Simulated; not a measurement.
CNO (SMILES N#C[O]), doublet (typed; the unrestricted solution is spin-contaminated), geometry from GFN2-xTB; CCSD/3-21G run with an electronic-structure code.

A correct input:

Here is a job for the program.
Input:
```yaml
crystal:
  periodic: [false, false, false]
  atoms:
    - {symbol: O, position_ang: [-0.00000000, -0.00000000, -1.11938575]}
    - {symbol: C, position_ang: [0.00000000, 0.00000000, 0.04267568]}
    - {symbol: N, position_ang: [0.00000000, 0.00000000, 1.24271884]}
basis:
  gaussian:
    orbitals: 3-21G.json
magnetization: {spin_polarized: true, initial_magnetization: 1}
correlation: {method: ccsd}
```
The basis file holds 3-21G in the JSON format of the Basis Set Exchange.

It converges to -166.47569 Eh. The program flags the result as in doubt, because full CI in a small space of natural orbitals differs from CCSD by -0.127 eV.

Edit:
```diff
     orbitals: 3-21G.json
+total_charge: 1
 magnetization: {spin_polarized: true, initial_magnetization: 1}
```

Problem. What happens when this is run?

Solution. The charge was typed as 1. The program stops before any SCF cycle: `Error: a molecule whose nuclei and cores have a total charge of 21 cannot have a net charge of 1 together with 1 unpaired electrons`.

Edit:
```diff
 magnetization: {spin_polarized: true, initial_magnetization: 1}
-correlation: {method: ccsd}
+correlation: {method: ccsd, frozen_orbitals: {"O": 0}}
```

Problem. What happens when this is run?

Solution. frozen_orbitals names only one element. The program stops before any SCF cycle: `Error: "frozen_orbitals" has no count for C`.

Edit:
Input:
```diff
   atoms:
-    - {symbol: O, position_ang: [-0.00000000, -0.00000000, -1.11938575]}
-    - {symbol: C, position_ang: [0.00000000, 0.00000000, 0.04267568]}
-    - {symbol: N, position_ang: [0.00000000, 0.00000000, 1.24271884]}
+    - {symbol: O, position_ang: [-0.00000000, -0.00000000, -2.11533250]}
+    - {symbol: C, position_ang: [0.00000000, 0.00000000, 0.08064535]}
+    - {symbol: N, position_ang: [0.00000000, 0.00000000, 2.34839826]}
 basis:
```

Problem. What does the program do after this edit?

Solution. Coordinates in bohr were typed under position_ang. The run ends without an error, but with the wrong result: -166.11304 Eh against -166.47569 Eh for the correct input (227.6 kcal/mol). Signs: <S^2> 3.73 in place of 0.88. The program flags this result as in doubt too, for a different cause than with the correct input, and its SCF search met lower, unconverged determinants than the reference it used, so the energy need not be that of the lowest state at the stretched geometry.
